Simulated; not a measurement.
The numbers below are computed, except where a source is named.
The table gives one normalised radial function P(r) = r R(r) of Lr102+ in 1s1 (r in bohr). Level of theory: scalar-relativistic Kohn-Sham, LDA (Slater exchange, VWN5 correlation), spin-polarised, spherical densities, finite nucleus; open shells are filled with parallel spins first (spin-orbit coupling, left out, can overturn this in heavy ions); Fermi nuclear charge, rms radius 5.95 fm (estimated from 0.836 A^(1/3) + 0.57 fm) (a radial shooting solver on a logarithmic mesh with Libxc functionals).

r,P
0.0005255,2.8213
0.0006069,3.0853
0.0007009,3.3682
0.0008095,3.6703
0.0009424,4.0098
0.001088,4.3503
0.001257,4.7078
0.001452,5.0803
0.001676,5.4644
0.001936,5.8559
0.002236,6.2490
0.002582,6.6362
0.003006,7.0282
0.003472,7.3717
0.004009,7.6746
0.00463,7.9215
0.005348,8.0957
0.006176,8.1797
0.007132,8.1561
0.008237,8.0096
0.009589,7.7088
0.01107,7.2800
0.01279,6.7144
0.01477,6.0260
0.01706,5.2404
0.0197,4.3943
0.02275,3.5332
0.02628,2.7062
0.03059,1.9216
0.03533,1.2993
0.0408,0.8148
0.04712,0.4684

Which n and l does it have? It may be an empty orbital.

Answer. n = 1, l = 0: the number of nodes gives n - l - 1 = 0, the rise at small r (about r^(l+1), flatter next to the nucleus through relativity) gives l, and the extent must fit the shell. The curve is that of 1s up; the table hardly tells the two spins apart. 1s up: eigenvalue -172354 eV, 0 radial nodes, <r> = 0.0113 bohr, 90 % of the charge inside 0.0213 bohr.

Run time: the run behind this took 0.04 s on one thread (processor not recorded).
